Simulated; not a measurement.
Neutral flerovium inside a hard spherical wall (all orbitals vanish at R), configuration held at [Rn] 5f14 6d10 7s2 7p2 and not refilled when levels cross. All-electron calculation, scalar-relativistic Kohn-Sham, PBE, spin-polarised, spherical densities, finite nucleus; open shells are filled with parallel spins first (spin-orbit coupling, left out, can overturn this in heavy ions); Fermi nuclear charge, rms radius 6.1 fm (estimated from 0.836 A^(1/3) + 0.57 fm). Program: a radial shooting solver on a logarithmic mesh with Libxc functionals. Eigenvalues in eV for spin up, with the zero of energy where the potential of the charges vanishes at infinity; a dash marks a level that is unbound or too diffuse for the functional's potential to be trusted. A positive occupied level is held by the wall or, in an anion where self-interaction has pushed it up, behind a barrier. The pressure on the wall is -dE/dV.

R (bohr),E (hartree),kinetic (hartree),e(6p),e(6d),e(7s),e(7p),"e(7d, empty)","e(6f, empty)",pressure (GPa)
free,-49230.8270,66227.219,-77.423,-17.153,-15.703,-3.628,-,-,0
20,-49230.8270,66227.219,-77.423,-17.153,-15.703,-3.628,0.456,1.300,< 0.0001
15,-49230.8270,66227.219,-77.421,-17.152,-15.702,-3.627,0.698,2.033,< 0.0001
10,-49230.8257,66227.229,-77.321,-17.054,-15.613,-3.547,1.770,4.257,0.0291
8,-49230.8182,66227.275,-76.993,-16.736,-15.331,-3.250,3.248,6.494,0.309
7,-49230.8038,66227.350,-76.589,-16.348,-14.995,-2.827,4.757,8.318,1.08
6,-49230.7641,66227.545,-75.831,-15.632,-14.381,-1.898,7.494,11.028,4.20
5,-49230.6405,66228.152,-74.272,-14.196,-13.103,0.349,13.044,15.409,20.2
3.5,-49229.4074,66234.152,-66.005,-6.670,-4.974,14.674,40.372,31.532,431
1.5,-49126.9918,66615.920,91.720,191.73,331.16,461.49,584.99,310.35,327000

Timing: 10 timed runs behind this needed 0.23 to 0.26 s of wall time each (median 0.26 s), on one thread (processor not recorded).
